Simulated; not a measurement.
Reaction (formal exchange of groups at a C–Ge bond): `[AlH2][CH2][GeH3]` + `N[SiH2]F` → `N[SiH](F)[CH2][AlH2]` + GeH₄

Isolated molecules relaxed with PBE0-D4/def2-TZVP; ΔE leaves out vibrations. CBS: MP2 limit from def2 TZ/QZ plus the TZ coupled-cluster correction, frozen cores. DFT in def2-TZVPP. B3LYP here is the variant with VWN-RPA as its local correlation; programs differ in this. For Ge outer-core shells are correlated without core-valence functions, which leaves a few kJ/mol of doubt a bond. Scalar relativity is left out up to krypton. Each species was taken in one conformer, which may not be the lowest. Close contacts that the SMILES don't draw, and that count in the energies: Al···F 2.03 Å in `N[SiH](F)[CH2][AlH2]`.

Is it downhill or uphill in electronic energy at CCSD(T)/CBS, and by how much? (Best estimate.)

Computed: Downhill: ΔE = -47.2 kJ/mol.

What do these levels give: r2SCAN-D4, B3LYP-D4, ωB97X-V, r2SCAN, B3LYP, HF/def2-TZVPP, SCS-MP2/def2-TZVPP, CCSD/def2-TZVPP, CCSD(T)/def2-TZVPP, HF/def2-QZVPP, HF/CBS(def2), CCSD/CBS(def2)? (Best estimate.)

Computed: r2SCAN-D4 -59.7, B3LYP-D4 -49.8, ωB97X-V -54.0, r2SCAN -58.8, B3LYP -44.5, HF/def2-TZVPP -32.7, SCS-MP2/def2-TZVPP -41.2, CCSD/def2-TZVPP -44.2, CCSD(T)/def2-TZVPP -46.5, HF/def2-QZVPP -33.9, HF/CBS(def2) -34.1, CCSD/CBS(def2) -44.8 kJ/mol.

Largest T1 diagnostic among the species: 0.012.

The D4 term adds −5.3 kJ/mol with B3LYP and −2.9 kJ/mol with PBE0; it sums over pairs of atoms, weighted by their polarisabilities, and B3LYP, whose exchange is more repulsive, gets the larger term. In def2-TZVPP, CCSD(T) changes the Hartree–Fock value by −13.9 kJ/mol (the triples alone add −2.4 kJ/mol) and MP2 changes it by −12.2 kJ/mol.

Wall times of runs on species here (5 to 12 atoms): PBE0-D4/def2-TZVPP single point (4 runs), 0.7 to 2.6 s each; wB97X-V/def2-TZVPP single point (4 runs), 1.9 to 7.5 s each; PBE0-D4/def2-TZVP relaxation (4 runs), 2.5 to 16 s each; PBE0-D4/def2-TZVP vibrational analysis (3 runs), 17 to 99 s each. They ran on 2 to 4 threads of AMD EPYC 9R45 (where recorded). Some hosts were shared, so the times are rough. The program was a development build.
